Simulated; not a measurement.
The cluster VC6⁺, relaxed as a singlet with RKS PBE-D4/def2-SVP, starting from the GFN1-xTB geometry. Force threshold 0.02 eV/Å.

The restricted singlet is unstable towards broken spin symmetry at other levels; at PBE-D4/def2-SVP this wasn't settled. Another isomer (singlet) lies 4.53 eV lower at PBE0-D4/def2-TZVP; other spin states weren't run for this one.

Start:

```xyz
7

V    -0.0490    0.0497   -0.0477
C    -2.4839   -1.9193    0.5939
C    -3.4623   -2.7400    0.8610
C    -1.5351   -1.1314    0.3291
C     2.4947    1.9094   -0.5829
C     3.5617    2.6374   -0.7652
C     1.4739    1.1943   -0.3881
```

Question: Estimate the energy that the relaxation releases and the steps that it takes.

Answer: 11.8 kJ/mol, in 7 steps; 8 s on 4 threads of Arm Neoverse V2 on a shared host. The force fell under the threshold at step 4, but the optimiser went on. No frequencies were taken in this run, so the end may be a saddle point.

Question: Does the start keep its bonding?

Answer: By distances, no bond broke or formed. The bond that changes most is C2–C4, from 1.26 to 1.29 Å (atoms count from 1).

Question: Predict the relaxed structure.

Answer: 
| atom | x (Å) | y (Å) | z (Å) |
| --- | --- | --- | --- |
| V1 | 0.0062 | -0.0063 | 0.0058 |
| C2 | -2.5218 | -1.9320 | 0.5890 |
| C3 | -3.5602 | -2.7276 | 0.8272 |
| C4 | -1.5087 | -1.1603 | 0.3555 |
| C5 | 2.5171 | 1.9368 | -0.5931 |
| C6 | 3.5559 | 2.7319 | -0.8316 |
| C7 | 1.5115 | 1.1575 | -0.3529 |
Bond lengths: 4 × C–C 1.29 to 1.33 Å; 2 × C–V 1.94 Å.
